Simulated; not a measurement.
All-electron atom: neutral livermorium in [Rn] 5f14 6d10 7s2 7p(up 2, down 2) (spins set by hand, not the high-spin state). Calculated with a radial shooting solver on a logarithmic mesh with Libxc functionals: scalar-relativistic Kohn-Sham, PBE, spin-polarised, spherical densities, point nucleus.

Normalised radial functions P(r) = r R(r), r in bohr:

r	6p	6d	7p
0.0008216	0.0058	0.0000	0.0017
0.001328	0.0118	0.0001	0.0036
0.002146	0.0238	0.0003	0.0072
0.00344	0.0465	0.0010	0.0141
0.00556	0.0883	0.0032	0.0267
0.008985	0.1550	0.0104	0.0468
0.01452	0.2339	0.0315	0.0706
0.02347	0.2560	0.0849	0.0772
0.03792	0.0865	0.1848	0.0259
0.06129	-0.2631	0.2661	-0.0796
0.09825	-0.2593	0.1117	-0.0777
0.1588	0.3737	-0.2936	0.1136
0.2566	0.1278	-0.1541	0.0337
0.4147	-0.6754	0.4976	-0.1976
0.6702	0.5180	-0.0469	0.1851
1.083	1.1456	-0.9482	0.1779
1.75	0.3783	-0.7069	-0.4538
2.806	0.0306	-0.1962	-0.6334
4.535	0.0004	-0.0185	-0.3309
7.329	0.0000	-0.0004	-0.0724

6p: eigenvalue -94.202 eV, 4 radial nodes at r = 0.0431, 0.122, 0.272, 0.576 bohr, <r> = 1.05 bohr, 90 % of the charge inside 1.49 bohr. 6d: eigenvalue -26.297 eV, 3 radial nodes at r = 0.113, 0.285, 0.657 bohr, <r> = 1.41 bohr, 90 % of the charge inside 2.06 bohr. 7p: eigenvalue -5.180 eV, 5 radial nodes at r = 0.0430, 0.122, 0.269, 0.559, 1.25 bohr, <r> = 3.05 bohr, 90 % of the charge inside 4.57 bohr.

Time and hardware: the run behind this took 0.45 s on one thread (processor not recorded).
